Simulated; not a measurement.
Basis sets compared for `CCC(C)(CC(C)(C)C(=O)OC)C(=O)OC`. Charge 0, multiplicity 1. Geometry PBE-D4/def2-SVP. The program on 2 threads of AMD EPYC 7R13 on a shared host and a share (18 GiB) of an NVIDIA H100 80GB HBM3; times are rough, and most runs start from earlier orbitals.

```
atom    x (Å)    y (Å)    z (Å)
  C1  -1.7123  -1.8030  -2.0240
  C2  -0.8857  -2.3399  -0.8560
  C3   0.0565  -1.3366  -0.1005
  C4   0.6795  -2.1096   1.0729
  C5  -0.7814  -0.1014   0.3201
  C6  -0.1772   0.9904   1.2616
  C7  -0.1371   0.5637   2.7389
  C8   1.2165   1.4649   0.7983
  C9  -1.1545   2.1797   1.1694
 O10  -1.8852   2.5701   2.0612
 O11  -1.1248   2.7579  -0.0598
 C12  -2.0213   3.8575  -0.2439
 C13   1.1058  -0.9001  -1.1304
 O14   0.9129  -0.0983  -2.0283
 O15   2.2853  -1.5568  -0.9823
 C16   3.2874  -1.2380  -1.9548
 H17  -1.0756  -1.3237  -2.7930
 H18  -2.4588  -1.0525  -1.6963
 H19  -2.2703  -2.6313  -2.5055
 H20  -0.2518  -3.1844  -1.2050
 H21  -1.5622  -2.7712  -0.0854
 H22   1.1122  -3.0663   0.7223
 H23   1.4934  -1.5486   1.5674
 H24  -0.0969  -2.3385   1.8299
 H25  -1.7151  -0.4731   0.7956
 H26  -1.0763   0.4053  -0.6183
 H27  -1.1213   0.1809   3.0716
 H28   0.1063   1.4320   3.3819
 H29   0.6232  -0.2172   2.9148
 H30   1.5745   2.2958   1.4398
 H31   1.9569   0.6440   0.8821
 H32   1.1972   1.8117  -0.2503
 H33  -3.0753   3.5354  -0.1165
 H34  -1.8525   4.2220  -1.2732
 H35  -1.8178   4.6623   0.4916
 H36   4.1607  -1.8704  -1.7146
 H37   3.5605  -0.1645  -1.9001
 H38   2.9246  -1.4482  -2.9811
```

Single mean-field runs in def2-TZVP are fitted with def2-universal-jkfit.

Binding counts from free atoms (C triplet, O triplet, H doublet) in the same basis, without a counterpoise term.

```tsv
level	functions	energy (Eh)	HOMO (eV)	LUMO (eV)	binding per atom (eV)	wall time
HF/STO-3G	102	-757.0858	-8.73	8.47	3.74	2.1 s
HF/6-31G	188	-766.3323	-11.44	4.39	2.95	2.4 s
PBE-D4/def2-SVP	334	-769.9688	-5.90	-0.84	4.53	3.8 s
PBE0-D4/def2-SVP	334	-770.0371	-7.59	0.23	4.44	4.3 s
```

(1) Estimate the rows for PBE-D4/def2-TZVP (with forces), PBE0-D4/def2-TZVP.

## Answers

(1) 
```csv
level,functions,energy (Eh),HOMO (eV),LUMO (eV),binding per atom (eV),wall time
PBE-D4/def2-TZVP (with forces),628,-770.8205,-6.09,-1.04,4.47,6 s
PBE0-D4/def2-TZVP,628,-770.8772,-7.69,0.09,4.38,4.4 s
```
